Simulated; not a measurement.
All-electron atom: Sg I in [Rn] 5f14 6d4 7s2.

Calculated with a radial shooting solver on a logarithmic mesh with Libxc functionals: scalar-relativistic Kohn-Sham, r2SCAN, spin-polarised, spherical densities, finite nucleus; open shells are filled with parallel spins first (spin-orbit coupling, left out, can overturn this in heavy ions); meta-GGA in the generalised Kohn-Sham scheme; Fermi nuclear charge, rms radius 5.97 fm (estimated from 0.836 A^(1/3) + 0.57 fm); hard spherical wall at 3 bohr.

Energy parts (eV):
total: -1100877.51
kinetic: 1395272.50
electron-nucleus: -2881002.60
Hartree: 401601.55
exchange-correlation: -16748.96

Orbitals (lengths in bohr, moments of r in powers of bohr; <r^-3> diverges for s and p1/2; r(90%) holds 90 % of the orbital's charge):
orbital  occ.  eigenvalue (eV)      <r^2>  r(90%)  <r^-3>       <r^4>
1s up       1        -165847.3  0.0001702  0.0205       -   8.802e-08
1s down     1        -165847.3  0.0001702  0.0205       -   8.802e-08
2s up       1        -32897.97   0.002492  0.0718       -  0.00001112
2s down     1        -32897.77   0.002492  0.0718       -  0.00001112
2p up       3        -25633.43   0.002455  0.0734   89280  0.00001217
2p down     3        -25633.25   0.002455  0.0734   89280  0.00001217
3s up       1        -8674.512    0.01607   0.174       -   0.0003922
3s down     1        -8674.501    0.01607   0.174       -   0.0003922
3p up       3        -6713.728    0.01853   0.189   22980   0.0005381
3p down     3        -6713.711    0.01853   0.189   22980   0.0005381
3d up       5        -5375.805    0.01570   0.179    2177   0.0004281
3d down     5        -5375.702    0.01570   0.179    2177   0.0004281
4s up       1        -2386.652    0.07220   0.361       -    0.007423
4s down     1        -2386.534    0.07221   0.361       -    0.007423
4p up       3        -1749.103    0.08852   0.402    6506     0.01134
4p down     3        -1749.023    0.08852   0.402    6506     0.01134
4d up       5        -1236.856    0.09560   0.425   577.2     0.01387
4d down     5        -1236.740    0.09559   0.425   577.2     0.01386
4f up       7        -740.2566    0.08827   0.421   134.4     0.01327
4f down     7        -740.1358    0.08825   0.421   134.4     0.01327
5s up       1        -563.6146     0.2881   0.714       -      0.1153
5s down     1        -563.2142     0.2882   0.714       -      0.1155
5p up       3        -356.8915     0.3779   0.822    1742      0.2020
5p down     3        -356.5821     0.3782   0.823    1740      0.2022
5d up       5        -175.7145     0.4986   0.959   133.5      0.3708
5d down     5        -175.4757     0.4981   0.958   133.4      0.3690
5f up       7          -9.9606     0.9149    1.37   19.23       1.529
5f down     7          -9.2563     0.8887    1.35   19.56       1.424
6s up       1         -72.9628      1.357    1.57       -       2.635
6s down     1         -71.4936      1.327    1.55       -       2.511
6p up       3         -24.2977      2.108    1.97   273.4       6.135
6p down     3         -21.3394      2.066    1.96   287.2       5.926
6d up       4          16.3565      3.097    2.31   15.61       12.12
6d down     0          20.0350      3.089    2.31   15.94       12.09
6f up       0          56.2020      3.850    2.49   4.887       18.23
6f down     0          59.4718      3.874    2.49   4.611       18.33
7s up       1          23.3195      3.845    2.48       -       18.19
7s down     1          26.2332      3.885    2.48       -       18.43
7p up       0          50.5301      3.906    2.55   230.0       19.83
7p down     0          52.5735      3.936    2.55   224.7       19.99
7d up       0          89.8471      3.688    2.59   28.14       19.15
7d down     0          91.9191      3.661    2.58   28.65       18.92

The highest occupied level is 7s down at 26.233 eV. The configuration is held as typed, so some empty levels lie below it. The spin density at the nucleus is -67.1 e/bohr^3 (1s 0.0, 2s -13.3, 3s 7.4, 4s 14.7, 5s 1.6, 6s -216.7, 7s 139.1).

Cost: the calculation behind this took 0.39 s on one thread (processor not recorded).
